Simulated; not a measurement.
A set of 12 reactions (ligand exchange), with CCSD(T)/CBS values in kJ/mol:

```csv
reaction,ΔE
`[SiH3]N[SiH3]` + `O[SiH](O)Br` → `O[SiH](Br)O[SiH3]` + `N[SiH3]`,-49.8
`O[SiH2][GeH3]` + HCl → `[Cl][GeH3]` + `O[SiH3]`,-56.6
`FC1([SiH3])C=C1` + `OC[TeH]` → `[SiH3]OC[TeH]` + `FC1C=C1`,-95.7
`[NH2][Al]([NH2])[OH]` + NH₃ → `[NH2][Al]([NH2])[NH2]` + H₂O,50.7
`C[N](C)[Sn]([F])([F])[F]` + HCl → `[F][Sn]([F])([F])[Cl]` + `CNC`,-60.4
`CN[C](O)(F)[GaH2]` + `C=N` → `C=[N][GaH2]` + `CNC(O)F`,-66.4
`F[Si](F)(Cl)S[SiH2]Cl` + `N[SiH2][SiH3]` → `[SiH3][SiH2]N[SiH2]Cl` + `F[Si](F)(S)Cl`,-11.1
`N[SiH2]F` + `BN[SiH3]` → `BN([SiH3])[SiH2]F` + NH₃,10.1
`N[SiH2]C[SiH2]Cl` + `NCN` → `NCN[SiH2]N` + `C[SiH2]Cl`,-56.6
`C[Si@H](F)[C@@H](F)Cl` + H₂S → `C[SiH](F)S` + `FCCl`,-81.2
`C=C=NB(C)C` + H₂Se → `CB(C)[SeH]` + `C=C=N`,27.2
`C=[C]([GaH2])[GaH][F]` + HI → `[GaH2][I]` + `C=[CH][GaH][F]`,-137.4
```

Isolated molecules relaxed with PBE0-D4/def2-TZVP; ΔE leaves out vibrations. CCSD(T)/CBS is the MP2 limit (def2-TZVPP, def2-QZVPP) plus CCSD(T) − MP2 in def2-TZVPP, frozen cores. This one scheme is used for every species. Functionals use def2-TZVPP. B3LYP here is the variant with VWN-RPA as its local correlation; programs differ in this. def2 core potentials past Kr. For Br, Ga, Ge, I, Se, Sn, Te outer-core shells are correlated without core-valence functions, which leaves a few kJ/mol of doubt a bond. Scalar relativity is left out up to krypton. One conformer a species, not always the lowest.

**Question.** Give the mean, mean absolute and largest difference (level minus CCSD(T)/CBS, kJ/mol) for: PBE0-D4, B3LYP-D4, ωB97X-V, ωB97M-V, B2PLYP, PBE, r2SCAN, B3LYP, HF/def2-TZVPP, SCS-MP2/def2-TZVPP, CCSD/def2-TZVPP, CCSD(T)/def2-TZVPP, HF/def2-QZVPP, HF/CBS(def2). (An estimate is asked.)

**Answer.** The calculation gave: 
```json
{"level": "PBE0-D4", "mean": "1.3", "mean absolute": "4.8", "largest": "-10.0"}
{"level": "B3LYP-D4", "mean": "0.5", "mean absolute": "3.8", "largest": "13.8"}
{"level": "ωB97X-V", "mean": "-0.2", "mean absolute": "2.6", "largest": "-7.7"}
{"level": "ωB97M-V", "mean": "0.1", "mean absolute": "3.0", "largest": "-8.7"}
{"level": "B2PLYP", "mean": "-1.6", "mean absolute": "5.6", "largest": "10.5"}
{"level": "PBE", "mean": "3.2", "mean absolute": "7.1", "largest": "15.1"}
{"level": "r2SCAN", "mean": "-0.4", "mean absolute": "5.2", "largest": "-12.2"}
{"level": "B3LYP", "mean": "-1.1", "mean absolute": "7.4", "largest": "16.4"}
{"level": "HF/def2-TZVPP", "mean": "-10.3", "mean absolute": "15.2", "largest": "-29.4"}
{"level": "SCS-MP2/def2-TZVPP", "mean": "-2.2", "mean absolute": "3.7", "largest": "-12.0"}
{"level": "CCSD/def2-TZVPP", "mean": "-1.1", "mean absolute": "2.3", "largest": "-5.6"}
{"level": "CCSD(T)/def2-TZVPP", "mean": "0.1", "mean absolute": "1.7", "largest": "-4.0"}
{"level": "HF/def2-QZVPP", "mean": "-11.0", "mean absolute": "15.9", "largest": "-30.3"}
{"level": "HF/CBS(def2)", "mean": "-11.1", "mean absolute": "16.0", "largest": "-30.4"}
```

The largest T1 diagnostic in the set is 0.017, for `C=[N][GaH2]` (customary mark 0.02).

CCSD(T)/CBS is a level of theory with its own doubt, and the functionals carry their triple-zeta basis error, so these figures describe this set and don't rank the functionals.

Wall times of runs on species here (2 to 14 atoms): PBE0-D4/def2-TZVPP single point (46 runs), 0.2 to 10 s each on 2 to 4 threads, plus one NVIDIA H100 GPU for 3 of the runs; B97M-V/def2-TZVPP single point (37 runs), 0.55 to 17 s each on 2 to 4 threads, plus one NVIDIA H100 GPU for 2 of the runs; wB97M-V/def2-TZVPP single point (46 runs), 0.55 to 22 s each on 2 to 4 threads, plus one NVIDIA H100 GPU for 3 of the runs; MP2/def2-QZVPP single point (33 runs), 4.3 to 45 s each on 2 to 4 threads, plus one NVIDIA H100 GPU for 4 of the runs; PBE0-D4/def2-TZVP relaxation (45 runs), 0.6 s to 4.5 min each on 2 to 4 threads, plus one NVIDIA H100 GPU for 4 of the runs; PBE0-D4/def2-TZVP vibrational analysis (36 runs), 0.8 s to 6.3 min each on 2 to 4 threads, plus one NVIDIA H100 GPU for 3 of the runs. They ran on various AMD EPYC, Arm Neoverse and Intel Xeon processors (where recorded). Some hosts and some GPUs were shared, so the times are rough. The program was a development build.
